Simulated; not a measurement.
The numbers below are computed, except where a source is named.
Lu25+, 46 electrons, occupied as [Kr] 4d10 (the NIST ground configuration).

Code: a radial shooting solver on a logarithmic mesh with Libxc functionals. Model: scalar-relativistic Kohn-Sham, TASK exchange with Perdew-Wang LDA correlation, spin-polarised, spherical densities, finite nucleus; meta-GGA in the generalised Kohn-Sham scheme; Fermi nuclear charge, rms radius 5.37 fm.

Energy parts (eV):
part                      energy
total                 -388934.98
kinetic                425569.86
electron-nucleus      -919548.84
Hartree                112301.94
exchange-correlation    -7257.94

Orbitals (lengths in bohr, moments of r in powers of bohr; r(90%) holds 90 % of the orbital's charge):
orbital  occ.  eigenvalue (eV)  <1/r>  r(90%)       <r^4>      <r^2>
1s          2        -64118.74  82.16  0.0351   7.096e-07  0.0005129
2s          2        -11619.44  19.17   0.127   0.0001088   0.007940
2p          6        -10318.08  17.54   0.119  0.00008402   0.006512
3s          2        -3276.534  7.119   0.311    0.003980    0.05145
3p          6        -2884.452  6.614   0.316    0.004216    0.05191
3d         10        -2413.561  6.248   0.298    0.003257    0.04309
4s          2        -1245.384  3.196   0.645     0.07525     0.2312
4p          6        -1106.911  2.972   0.676     0.09015     0.2512
4d         10        -927.8455  2.745   0.704      0.1043     0.2649

The highest occupied level is 4d at -927.85 eV. The density falls to 0.001 e/bohr^3 at r = 1.31 bohr. Summed over all electrons, <r^2> = 5.521 bohr^2, which gives a Langevin (diamagnetic) susceptibility term of -4.37 x 10^-6 cm^3/mol. For comparison, the ionisation energy in NIST's Atomic Spectra Database is 941 eV (theoretical). In exact Kohn-Sham theory the highest level is minus the ionisation energy, but local and semilocal functionals leave it too shallow, through self-interaction and a potential that decays too fast; potentials with the right tail come closer. The electron density at the nucleus is 1.181e+06 e/bohr^3 (large components only).

Timing: the calculation behind this took 0.19 s of wall time on one thread (processor not recorded).
